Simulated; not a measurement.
A geometry optimisation was started from the structure below. Hf(OH)3, multiplicity 2.

```xyz
7

Hf     0.1047    -0.2601     0.2892
O      1.5953    -0.3146    -0.8534
H      1.6144     0.2145    -1.6063
O     -0.3826    -1.0427     1.8898
H     -1.2508    -0.8288     2.2694
O     -0.9752     0.9279    -0.5673
H     -0.7057     1.3037    -1.4213
```
Charge 0, spin multiplicity 2.

Level of theory: PBE0/def2-TZVP with def2 ECPs, unrestricted.

After 22 energy evaluations the energy has fallen by 1.29 eV with all three Hf–O and all three O–H bonds kept, and the centre is trigonal planar. The Hf–O–H angles open to nearly linear, so the non-bonded Hf···H distances lengthen (Hf1···H7 2.46 → 2.87 Å). The end point (C3h): minimum.

Final distances Hf1–O2 1.924 Å, Hf1–O4 1.924 Å, Hf1–O6 1.924 Å; angles at Hf1 120, 120, 120°.

No other multiplicity that converged ends lower. At the end point <S²> = 0.75. Spin–orbit coupling is left out, which matters for heavy atoms. Bonds are judged by distance (1.2 times the sum of covalent radii, 1.32 for bridging hydrogen, 1.5 where pieces are held stiffly; atoms across a flat four-ring of two O, N, S or halogen bridges, and doubly bridged s-block atoms, are not joined).
